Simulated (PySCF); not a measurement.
## Dipole moment and polarisability of `C=C/C=C(\C)S[SiH2]Cl`

Compound: C5H9ClSSi.
SMILES with atom numbers: `[CH2:1]=[CH:2]/[CH:3]=[C:4](\[CH3:5])[S:6][SiH2:7][Cl:8]` (hydrogens: H9, H10 on C1; H11 on C2; H12 on C3; H13, H14, H15 on C5; H16, H17 on Si7)

Cartesian coordinates in Å at the GFN2-xTB level; atoms count from 1:
```
atom  x, y, z in Å
C1     3.0947   -0.8645    1.1630
C2     2.1200   -0.1988    0.5497
C3     0.8380   -0.7898    0.2524
C4    -0.1955   -0.1781   -0.3332
C5    -0.2531    1.2313   -0.8181
S6    -1.6803   -1.1417   -0.6077
Si7   -3.1132   -0.0766    0.5868
Cl8   -2.2874    0.4581    2.3441
H9     2.9718   -1.8913    1.4652
H10    4.0435   -0.4076    1.3855
H11    2.2740    0.8325    0.2657
H12    0.7205   -1.8244    0.5450
H13   -0.8372    1.2847   -1.7350
H14   -0.7312    1.8686   -0.0714
H15    0.7429    1.6189   -1.0157
H16   -4.1779   -1.0429    0.7666
H17   -3.5368    1.1338   -0.1033
```

Level: CAM-B3LYP/def2-SVPD (PySCF), static field, nuclei fixed, core orbitals frozen in the response. The polarisability tensor in these axes (au):

```
x   172.82 -12.07  15.87
y   -12.07 104.98  -2.95
z    15.87  -2.95 107.20
```

Task: Give the principal values, the mean and the anisotropy Δα = √{½[(α1 − α2)² + (α2 − α3)² + (α1 − α3)²]}.

Result: Principal values 102.84, 103.61 and 178.56 au; mean 128.34 au = 19.02 Å³ = 21.16 × 10⁻⁴⁰ C²·m²/J; Δα = 75.34 au (59 % of the mean).

Task: What is the dipole moment, and where does it point?

Result: (0.30, 1.03, -0.31) D, 1.11 D in size, pointing from the negative to the positive side. Measured along this direction, the outermost atoms are H16 at the negative end and H15 at the positive end.

Task: Give the principal axes and the span of the nuclei along them.

Result: Largest value along (0.96, -0.17, 0.22), where the nuclei span 7.93 Å; middle along (-0.26, -0.23, 0.94), 4.39 Å; least along (0.11, 0.96, 0.26), 3.22 Å. The response follows the extents in order.

Task: Refractivity n − 1 of an ideal gas of it at 298.15 K and 1 atm, from the electronic α?

Result: N = p/kT = 2.4615 × 10¹⁹ cm⁻³, so n − 1 = 2π × N × 19.02 × 10⁻²⁴ cm³ = 2941 × 10⁻⁶ at long wavelengths, for an ideal gas.

Task: Find the Langevin capture rate constant for NH4+ (18.034 u) meeting this molecule (163.988 u), k = 2.342 × 10⁻⁹ cm³/s × √(α in Å³ / reduced mass in u).

Result: The reduced mass is 16.25 u, so k = 2.53 × 10⁻⁹ cm³/s. The formula leaves out the permanent dipole, which adds to the capture rate.

Task: Estimate the molar refractivity from the static electronic polarisability.

Result: Lorentz–Lorenz: R = (4π/3)N_A α = 2.5225 cm³/(mol·Å³) × 19.02 Å³ = 48.0 cm³/mol, in the limit of long wavelengths.

The structure is a single GFN2-xTB conformer in the gas phase; no vibrational or solvent corrections.

Time and hardware: the TDDFT CAM-B3LYP/def2-SVPD run behind this (17 atoms in its input) took 2.2 min of wall time on one thread of Arm Neoverse N1, with a peak memory of 1.1 GiB. The host was shared, so the time is rough.
